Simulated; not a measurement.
Values are calculated unless marked as measured or tabulated.
Lr17+, configuration [Hg] 5f6.

Level of theory: Dirac Kohn-Sham, BLYP, spin-unpolarised, spherical densities, finite nucleus; open shells fill j = l - 1/2 first; Fermi nuclear charge, rms radius 5.95 fm (estimated from 0.836 A^(1/3) + 0.57 fm) (a radial shooting solver on a logarithmic mesh with Libxc functionals).

Energy parts (eV):
part                       energy
total                 -1024136.56
kinetic                1348704.44
electron-nucleus      -2700854.07
Hartree                 343834.06
exchange-correlation    -15820.99

Orbitals (lengths in bohr, moments of r in powers of bohr; <r^-3> diverges for s and p1/2):
| orbital | occ. | eigenvalue (eV) | <r^2> | <r^-3> |
|---|---|---|---|---|
| 1s1/2 | 2 | -153622.7 | 0.0001871 | - |
| 2s1/2 | 2 | -30300.73 | 0.002700 | - |
| 2p1/2 | 2 | -29404.39 | 0.001800 | - |
| 2p3/2 | 4 | -22572.89 | 0.002952 | 53710 |
| 3s1/2 | 2 | -8178.780 | 0.01759 | - |
| 3p1/2 | 2 | -7754.723 | 0.01556 | - |
| 3p3/2 | 4 | -6134.720 | 0.02156 | 14020 |
| 3d3/2 | 4 | -5468.397 | 0.01594 | 2524 |
| 3d5/2 | 6 | -5164.781 | 0.01749 | 1801 |
| 4s1/2 | 2 | -2472.501 | 0.07971 | - |
| 4p1/2 | 2 | -2272.083 | 0.07819 | - |
| 4p3/2 | 4 | -1825.349 | 0.1032 | 3948 |
| 4d3/2 | 4 | -1510.073 | 0.09965 | 684.1 |
| 4d5/2 | 6 | -1432.120 | 0.1071 | 472.9 |
| 4f5/2 | 6 | -1017.252 | 0.09495 | 124.7 |
| 4f7/2 | 8 | -995.1445 | 0.09831 | 114.8 |
| 5s1/2 | 2 | -841.8043 | 0.3152 | - |
| 5p1/2 | 2 | -756.3453 | 0.3314 | - |
| 5p3/2 | 4 | -633.4486 | 0.4294 | 1092 |
| 5d3/2 | 4 | -506.2738 | 0.4899 | 170.4 |
| 5d5/2 | 6 | -487.1634 | 0.5229 | 116.8 |
| 5f5/2 | 6 | -337.0995 | 0.6888 | 23.76 |
| 5f7/2 | 0 | -332.9795 | 0.7081 | 21.81 |
| 6s1/2 | 2 | -371.1820 | 1.137 | - |

The highest occupied level is 5f5/2 at -337.10 eV. For comparison, the ionisation energy in NIST's Atomic Spectra Database is 374 eV (theoretical). In exact Kohn-Sham theory the highest level is minus the ionisation energy, but local and semilocal functionals leave it too shallow, through self-interaction and a potential that decays too fast; potentials with the right tail come closer. The density falls to 0.001 e/bohr^3 at r = 2.02 bohr. Summed over all electrons, <r^2> = 17.98 bohr^2, which gives a Langevin (diamagnetic) susceptibility term of -14.2 x 10^-6 cm^3/mol.

Beside tabulated values, note that spin-unpolarised runs miss the spin-polarisation part of the exchange energy of open shells.

Time and hardware: the run behind this took 0.19 s (wall time) on one thread (processor not recorded).
